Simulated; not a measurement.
All-electron atom: Pb in [Xe] 4f14 5d9 6s2 6p2 7p1 (not the ground configuration).

All-electron calculation, scalar-relativistic Kohn-Sham, SCAN, spin-polarised, spherical densities, finite nucleus; open shells are filled with parallel spins first (spin-orbit coupling, left out, can overturn this in heavy ions); meta-GGA in the generalised Kohn-Sham scheme; Fermi nuclear charge, rms radius 5.5012 fm. Program: a radial shooting solver on a logarithmic mesh with Libxc functionals.

Energy parts (hartree):
| part | energy |
|---|---|
| total | -20878.3611 |
| kinetic | 23583.0402 |
| electron-nucleus | -52084.3190 |
| Hartree | 8010.3477 |
| exchange-correlation | -387.4299 |

Orbitals (lengths in bohr, moments of r in powers of bohr; <r^-3> diverges for s and p1/2):
| orbital | occ. | eigenvalue (hartree) | <r^-3> |
|---|---|---|---|
| 1s up | 1 | -3240.904 | - |
| 1s down | 1 | -3240.903 | - |
| 2s up | 1 | -581.1302 | - |
| 2s down | 1 | -581.1268 | - |
| 2p up | 3 | -498.5300 | 29570 |
| 2p down | 3 | -498.5263 | 29570 |
| 3s up | 1 | -140.2989 | - |
| 3s down | 1 | -140.2969 | - |
| 3p up | 3 | -116.4846 | 6867 |
| 3p down | 3 | -116.4821 | 6866 |
| 3d up | 5 | -92.10577 | 831.6 |
| 3d down | 5 | -92.10189 | 831.5 |
| 4s up | 1 | -32.31919 | - |
| 4s down | 1 | -32.31283 | - |
| 4p up | 3 | -24.47899 | 1686 |
| 4p down | 3 | -24.47341 | 1685 |
| 4d up | 5 | -15.35949 | 181.1 |
| 4d down | 5 | -15.35286 | 181.1 |
| 4f up | 7 | -5.33167 | 36.68 |
| 4f down | 7 | -5.32330 | 36.71 |
| 5s up | 1 | -5.78639 | - |
| 5s down | 1 | -5.74629 | - |
| 5p up | 3 | -3.61055 | 313.3 |
| 5p down | 3 | -3.56718 | 314.3 |
| 5d up | 5 | -1.14499 | 22.33 |
| 5d down | 4 | -1.10029 | 22.43 |
| 6s up | 1 | -0.71318 | - |
| 6s down | 1 | -0.65845 | - |
| 6p up | 2 | -0.33130 | 30.08 |
| 7p up | 1 | -0.04598 | 1.773 |

The highest occupied level is 7p up at -1.251 eV. Spin moment in Bohr magnetons: 4.

Empty levels of this run are not shown, since the potential may be unsettled where no density lies.

The run behind this took 0.3 s of wall time on one thread (processor not recorded).
